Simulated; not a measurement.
No4+, configuration [Rn] 5f12. All-electron calculation, Dirac Kohn-Sham, PBE, spin-unpolarised, spherical densities, finite nucleus; open shells are shared between the two j in proportion to 2j + 1; Fermi nuclear charge, rms radius 5.9 fm (estimated from 0.836 A^(1/3) + 0.57 fm). Program: a radial shooting solver on a logarithmic mesh with Libxc functionals.

Normalised radial functions P(r) = r R(r) (large component), r in bohr:

r            5d5/2    6p1/2
0.0008791   0.0000   0.0193
0.001015    0.0000   0.0217
0.001182    0.0000   0.0246
0.001365    0.0001   0.0278
0.001576    0.0001   0.0315
0.001821    0.0001   0.0357
0.002119    0.0002   0.0407
0.002448    0.0003   0.0463
0.002827    0.0005   0.0527
0.003265    0.0007   0.0600
0.0038      0.0011   0.0689
0.004389    0.0017   0.0785
0.005069    0.0025   0.0895
0.005854    0.0037   0.1017
0.006815    0.0056   0.1161
0.007871    0.0082   0.1310
0.00909     0.0120   0.1467
0.0105      0.0173   0.1629
0.01222     0.0255   0.1794
0.01411     0.0364   0.1934
0.0163      0.0514   0.2040
0.01882     0.0718   0.2090
0.02191     0.1009   0.2055
0.02531     0.1370   0.1906
0.02923     0.1827   0.1618
0.03376     0.2386   0.1169
0.0393      0.3081   0.0517
0.04538     0.3808  -0.0247
0.05241     0.4543  -0.1091
0.06053     0.5189  -0.1910
0.07047     0.5624  -0.2582
0.08138     0.5625  -0.2858
0.09398     0.5049  -0.2622
0.1085      0.3764  -0.1791
0.1264      0.1614  -0.0329
0.1459     -0.1016   0.1362
0.1685     -0.3850   0.2928
0.1946     -0.6323   0.3865
0.2266     -0.7819   0.3692
0.2617     -0.7585   0.2256
0.3022     -0.5474  -0.0165
0.349      -0.1684  -0.2898
0.4063      0.3386  -0.5111
0.4692      0.8147  -0.5697
0.5419      1.1813  -0.4389
0.6259      1.3660  -0.1393
0.7286      1.3455   0.2749
0.8415      1.1635   0.6527
0.9718      0.8970   0.9261
1.122       0.6194   1.0482
1.307       0.3714   1.0133
1.509       0.2029   0.8639
1.743       0.0977   0.6569
2.012       0.0408   0.4454
2.343       0.0137   0.2597
2.706       0.0040   0.1365
3.125       0.0010   0.0620
3.609       0.0002   0.0238
4.201       0.0000   0.0070
4.852       0.0000   0.0018

5d5/2: eigenvalue -189.23 eV, 2 radial nodes at r = 0.138, 0.368 bohr, <r> = 0.725 bohr, 90 % of the charge inside 1.05 bohr. 6p1/2: eigenvalue -84.053 eV, 4 radial nodes at r = 0.0434, 0.130, 0.300, 0.660 bohr, <r> = 1.29 bohr, 90 % of the charge inside 1.85 bohr.

The calculation behind this took 0.21 s (wall time) on one thread (processor not recorded).
